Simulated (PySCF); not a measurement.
**How methods differ on the ionisation energy of Cm⁷³⁺**

Cm⁷³⁺ [Ar] 3d5 (6S) → Cm⁷⁴⁺ [Ar] 3d4 (5D), as a difference of total energies. Computed with PySCF 2.14 in an even-tempered Gaussian basis (16 s from 24 bohr⁻², ratio 2.5; 10 p from 31 bohr⁻², ratio 2.5; 7 d from 31 bohr⁻², ratio 2.5; 4 f from 120 bohr⁻², ratio 2.7; 3 g from 170 bohr⁻², ratio 2.7), with the non-relativistic Hamiltonian (point nucleus). Correlated levels: outer shells: [Ne] frozen; virtual orbitals above 40 to 60 times the deepest correlated orbital energy dropped. The calculations carry no spin-orbit coupling.

```csv
method,ionisation energy (eV)
UHF,9233.2
LDA,9226.2
PBE,9225.9
PBE0,9228.2
r2SCAN,9229.3
M06-2X,9234.3
BLYP,9225.8
MP2 (outer shells),9232.6
SCS-MP2 (outer shells),9231.9
```

Spin-orbit coupling is strong in these open shells (close to jj coupling). The scalar numbers leave it out and a first-order estimate fails, so it can dominate the gap to the real levels.

All relativistic terms are absent from these numbers, so their closeness to the reference says little about the methods.

For comparison: 9180 ± 90 eV (theoretical estimate listed by NIST; NIST Atomic Spectra Database, ionization energies).
